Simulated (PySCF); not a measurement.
Changes within a family of molecules, several properties at once.

PySCF, PBE0/def2-SVPD, density fitting, gas phase; each molecule at its own GFN2-xTB geometry, one conformer. Singlet excitations by full TDDFT with frozen cores and triplets by Tamm–Dancoff TDDFT. 

Torsions of the conformers computed, which needn't be the lowest (atom-mapped SMILES):
- `[SiH3:1][SiH2:2][C@H:3]1[CH:4]=[C:5]([Cl:6])[CH2:7]1`: Si1–Si2–C3–C4 -43°
- `[SiH3:1][NH:2][C@@H:3]1[CH:4]=[C:5]([Cl:6])[CH2:7]1`: Si1–N2–C3–C4 -174°
- `[PH2:1][SiH2:2][C@H:3]1[CH:4]=[C:5]([Cl:6])[CH2:7]1`: P1–Si2–C3–C4 73°, H–P1–Si2–C3 -79°, H–P1–Si2–C3 -172°

The conformers of `[SiH3][C@H]1CC(Cl)=C[SiH2]1` aren't listed.

Reference: `[SiH3][C@@H]1C=C(Cl)C1`, with HOMO energy -7.03 eV, LUMO energy -0.12 eV, lowest singlet excitation 6.25 eV, lowest triplet excitation 4.07 eV and mean polarisability 87.6 au.

Changes against it:

```csv
molecule,change,Δ HOMO energy (eV),Δ LUMO energy (eV),Δ lowest singlet excitation (eV),Δ lowest triplet excitation (eV),Δ mean polarisability (au)
[SiH3][SiH2][C@H]1C=C(Cl)C1,SiH2 inserted into a Si-C bond,-0.03,-0.20,-0.44,-0.02,+28.1
[SiH3][Si@@H]1C=C(Cl)C1,C replaced by Si,-0.37,-0.65,-0.76,+0.11,+19.0
N#C[C@@]1([SiH3])C=C(Cl)C1,H on C → CN,-0.69,-0.67,+0.02,+0.02,+13.0
[SiH3][C@@H]1C=CC1,terminal Cl group replaced by H,-0.08,+0.35,+0.36,+0.18,-15.7
P[SiH2][C@H]1C=C(Cl)C1,H on Si → PH2,-0.05,-0.09,-0.06,-0.01,+27.3
```

Rows whose labels were lost:

| row | Δ HOMO energy (eV) | Δ LUMO energy (eV) | Δ lowest singlet excitation (eV) | Δ lowest triplet excitation (eV) | Δ mean polarisability (au) |
| --- | --- | --- | --- | --- | --- |
| P | +0.14 | -0.18 | -0.93 | +0.09 | +7.4 |
| Q | -0.43 | -0.41 | -0.03 | +0.05 | +24.8 |
| R | +0.94 | -0.25 | -1.63 | -0.65 | +18.6 |

Question: Which row belongs to which of `[SiH3][C@H]1CC(Cl)=C[SiH2]1` (SiH2 inserted into a C-C bond), `[SiH3][C@@H]1C=C(Cl)SC1` (S inserted into a C-C bond) and `[SiH3]N[C@@H]1C=C(Cl)C1` (NH inserted into a Si-C bond)?

Answer: P = `[SiH3]N[C@@H]1C=C(Cl)C1`, Q = `[SiH3][C@H]1CC(Cl)=C[SiH2]1` and R = `[SiH3][C@@H]1C=C(Cl)SC1`. P and Q are told apart most clearly by the mean polarisability (+7.4 against +24.8 au); P and R are told apart most clearly by the mean polarisability (+7.4 against +18.6 au); Q and R are told apart most clearly by the lowest singlet excitation (-0.03 against -1.63 eV).

Question: Which row has the smallest HOMO–LUMO gap and which the largest, and does the HOMO or the LUMO shift more there?

Answer: Smallest, counted from the reference: R, -1.19 eV (HOMO +0.94, LUMO -0.25), the larger shift being that of the HOMO. Largest: `[SiH3][C@@H]1C=CC1`, +0.43 eV (HOMO -0.08, LUMO +0.35), the larger shift being that of the LUMO.

Question: Fit a straight line for the change of the HOMO energy against that of the LUMO energy over the labelled rows, and test it on P, Q and R.

Answer: Over the 5 labelled rows the slope is 0.522 eV/eV, the intercept -0.11 eV, r = 0.78 and the standard error 0.21 eV. P: predicted -0.21, computed +0.14 eV; Q: predicted -0.33, computed -0.43 eV; R: predicted -0.24, computed +0.94 eV. The mean miss is 0.54 eV, against 0.58 eV for guessing the labelled rows' mean: the line helps only a little.

Time and hardware: 9 timed runs behind this (TDDFT PBE0/def2-SVPD; inputs of 13 to 16 atoms) needed 40 to 93 s of wall time each (median 54 s), on one thread of various Arm Neoverse and Intel Xeon processors. The hosts were shared with other jobs.
